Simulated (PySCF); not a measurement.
Si(OH)4 (H4O4Si), SMILES O[Si](O)(O)O. Heavy atoms are numbered as in [OH:1][Si:2]([OH:3])([OH:4])[OH:5]. Hydrogens are named by the atom that carries them.

Geometry optimised at B3LYP-D3(BJ)/def2-SVP. The isomer is the one that the SMILES or the coordinates give; other isomers of the formula were not compared. Other conformers were not sampled.

Calculation: B3LYP/def2-TZVP (PySCF).

ESP charges are fitted to the potential on shells at 1.4 to 2.0 van der Waals radii. Atomic charges (e), one atom of each kind:

| atom | Mulliken | IAO | meta-Löwdin | ESP fit | Löwdin |
|---|---|---|---|---|---|
| O1 (OH) | -0.53 | -0.81 | -0.76 | -0.76 | -0.11 |
| Si2 | 0.81 | 1.74 | 1.62 | 1.20 | -0.31 |
| H on O1 | 0.33 | 0.38 | 0.36 | 0.46 | 0.19 |

Computed Mayer and Wiberg (Löwdin basis) orders of the bonds:
| bond | Mayer | Wiberg |
|---|---|---|
| O1–Si2 | 1.19 | 1.65 |
| Si2–O3 | 1.19 | 1.65 |
| Si2–O4 | 1.19 | 1.65 |
| Si2–O5 | 1.19 | 1.65 |
